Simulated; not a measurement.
Results of a calculation; reference values are marked as such.
Ionisation ladder of polonium, from Po XXIII to Po XLIV. Each ion is in the ground configuration listed by NIST, and IE = E(next ion) - E(this ion). Code: a radial shooting solver on a logarithmic mesh with Libxc functionals. Model: Dirac Kohn-Sham, exchange-only PBE, spin-unpolarised, spherical densities, finite nucleus; open shells fill j = l - 1/2 first; Fermi nuclear charge, rms radius 5.5628 fm.

Po XXIII: configuration [Kr] 4d10 4f14 5s2; E (hartree) -22047.0748; IE, Delta-SCF (eV) 658.05; <r> HOMO (bohr) 0.739; IE, NIST (eV) 670; kind theory; error (eV) -11.9
Po XXIV: configuration [Kr] 4d10 4f14 5s1; E (hartree) -22022.8918; IE, Delta-SCF (eV) 689.07; <r> HOMO (bohr) 0.733; IE, NIST (eV) 700; kind theory; error (eV) -10.9
Po XXV: configuration [Kr] 4d10 4f14; E (hartree) -21997.5689; IE, Delta-SCF (eV) 781.12; <r> HOMO (bohr) 0.409; IE, NIST (eV) 740; kind theory; error (eV) +41.1
Po XXVI: configuration [Kr] 4d10 4f13; E (hartree) -21968.8631; IE, Delta-SCF (eV) 832.88; <r> HOMO (bohr) 0.404; IE, NIST (eV) 800; kind theory; error (eV) +32.9
Po XXVII: configuration [Kr] 4d10 4f12; E (hartree) -21938.2554; IE, Delta-SCF (eV) 885.81; <r> HOMO (bohr) 0.398; IE, NIST (eV) 870; kind theory; error (eV) +15.8
Po XXVIII: configuration [Kr] 4d10 4f11; E (hartree) -21905.7023; IE, Delta-SCF (eV) 939.91; <r> HOMO (bohr) 0.392; IE, NIST (eV) 930; kind theory; error (eV) +9.9
Po XXIX: configuration [Kr] 4d10 4f10; E (hartree) -21871.1614; IE, Delta-SCF (eV) 995.14; <r> HOMO (bohr) 0.387; IE, NIST (eV) 990; kind theory; error (eV) +5.1
Po XXX: configuration [Kr] 4d10 4f9; E (hartree) -21834.5905; IE, Delta-SCF (eV) 1051.5; <r> HOMO (bohr) 0.382; IE, NIST (eV) 1060; kind theory; error (eV) -8.5
Po XXXI: configuration [Kr] 4d10 4f8; E (hartree) -21795.9484; IE, Delta-SCF (eV) 1109.0; <r> HOMO (bohr) 0.377; IE, NIST (eV) 1120; kind theory; error (eV) -11.0
Po XXXII: configuration [Kr] 4d10 4f7; E (hartree) -21755.1943; IE, Delta-SCF (eV) 1167.5; <r> HOMO (bohr) 0.373; IE, NIST (eV) 1180; kind theory; error (eV) -12.5
Po XXXIII: configuration [Kr] 4d10 4f6; E (hartree) -21712.2879; IE, Delta-SCF (eV) 1235.7; <r> HOMO (bohr) 0.365; IE, NIST (eV) 1250; kind theory; error (eV) -14.3
Po XXXIV: configuration [Kr] 4d10 4f5; E (hartree) -21666.8779; IE, Delta-SCF (eV) 1296.9; <r> HOMO (bohr) 0.360; IE, NIST (eV) 1320; kind theory; error (eV) -23.1
Po XXXV: configuration [Kr] 4d10 4f4; E (hartree) -21619.2188; IE, Delta-SCF (eV) 1359.1; <r> HOMO (bohr) 0.356; IE, NIST (eV) 1380; kind theory; error (eV) -20.9
Po XXXVI: configuration [Kr] 4d10 4f3; E (hartree) -21569.2713; IE, Delta-SCF (eV) 1422.5; <r> HOMO (bohr) 0.352; IE, NIST (eV) 1440; kind theory; error (eV) -17.5
Po XXXVII: configuration [Kr] 4d10 4f2; E (hartree) -21516.9964; IE, Delta-SCF (eV) 1486.9; <r> HOMO (bohr) 0.348; IE, NIST (eV) 1510; kind theory; error (eV) -23.1
Po XXXVIII: configuration [Kr] 4d10 4f1; E (hartree) -21462.3555; IE, Delta-SCF (eV) 1552.3; <r> HOMO (bohr) 0.344; IE, NIST (eV) 1570; kind theory; error (eV) -17.7
Po XXXIX: configuration [Kr] 4d10; E (hartree) -21405.3106; IE, Delta-SCF (eV) 1863.6; <r> HOMO (bohr) 0.369; IE, NIST (eV) 1865; kind theory; error (eV) -1.4
Po XL: configuration [Kr] 4d9; E (hartree) -21336.8259; IE, Delta-SCF (eV) 1925.4; <r> HOMO (bohr) 0.366; IE, NIST (eV) 1923; kind theory; error (eV) +2.4
Po XLI: configuration [Kr] 4d8; E (hartree) -21266.0679; IE, Delta-SCF (eV) 1987.9; <r> HOMO (bohr) 0.364; IE, NIST (eV) 1986; kind theory; error (eV) +1.9
Po XLII: configuration [Kr] 4d7; E (hartree) -21193.0151; IE, Delta-SCF (eV) 2050.9; <r> HOMO (bohr) 0.361; IE, NIST (eV) 2052; kind theory; error (eV) -1.1
Po XLIII: configuration [Kr] 4d6; E (hartree) -21117.6462; IE, Delta-SCF (eV) 2114.5; <r> HOMO (bohr) 0.359; IE, NIST (eV) 2115; kind theory; error (eV) -0.5
Po XLIV: configuration [Kr] 4d5; E (hartree) -21039.9403; IE, Delta-SCF (eV) 2178.6; <r> HOMO (bohr) 0.357; IE, NIST (eV) 2177; kind theory; error (eV) +1.6

Reference values: NIST Atomic Spectra Database (exp. = measured, semi-emp. = semi-empirical, theory = theoretical value adopted there). The ionisation energy per charge of the ion left behind rises most, in proportion, at Po XXXIX ([Kr] 4d10), from 40.849 to 47.784 eV. Spin polarisation and multiplet splitting are left out, so open shells lie too high by an amount that depends on their filling.

Beside tabulated values, note that spin-unpolarised runs miss the spin-polarisation part of the exchange energy of open shells.

Cost: 23 timed runs behind this took 0.08 to 0.11 s of wall time each (median 0.1 s), on one thread (processor not recorded).
